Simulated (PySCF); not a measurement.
A GIAO shielding run with PySCF (density fitting, scalar relativity only through the core potential, gas phase) on SMILES [O]=[Nb+]1234([Br])([Br])<-[cH]5[cH]->1[cH]->2[cH-]->3[cH]->45, C5H5Br2NbO:

```
$ OMP_NUM_THREADS=1 python probes_run.py task.json out

{"job": {"kind": "nmr", "xc": "PBE0", "basis": {"default": "pcSseg-1", "Nb": "def2-TZVP"}}, "charge": 0, "multiplicity": 1}
Nb     0.234362     0.001301    -1.313109
C     -1.246326    -0.104579     0.764162
C     -0.515389     1.101615     0.791496
C      0.870660     0.780724     0.861656
C      0.990166    -0.628604     0.873326
C     -0.319471    -1.174806     0.791115
H     -2.326459    -0.198259     0.658723
H     -0.932974     2.105781     0.745196
H      1.695637     1.492255     0.880717
H      1.921768    -1.192117     0.898526
H     -0.566867    -2.234371     0.753456
O      1.826836     0.003010    -1.881603
Br    -0.823732     1.950267    -2.390786
Br    -0.827640    -1.946026    -2.389667
```

Hardware: 1 thread of an Arm Neoverse V1, shared host. The job also computes population analyses, field gradients, ring-centre shieldings.

Q: How large is the calculation?

A: 126 electrons, 249 basis functions and 1485 auxiliary functions.

Q: How long does it take, and how much memory does it need?

A: 110 s of wall time, with 28 SCF cycles and 5 response iterations; peak memory 1.5 GiB. Times on a shared host scatter by some tens of per cent.

Q: And these other runs on the same molecule and hardware: GIAO shielding at KT2/pcSseg-1 (def2-TZVP on Nb)?

A: KT2/pcSseg-1 (def2-TZVP on Nb): 249 functions, 2.3 min.
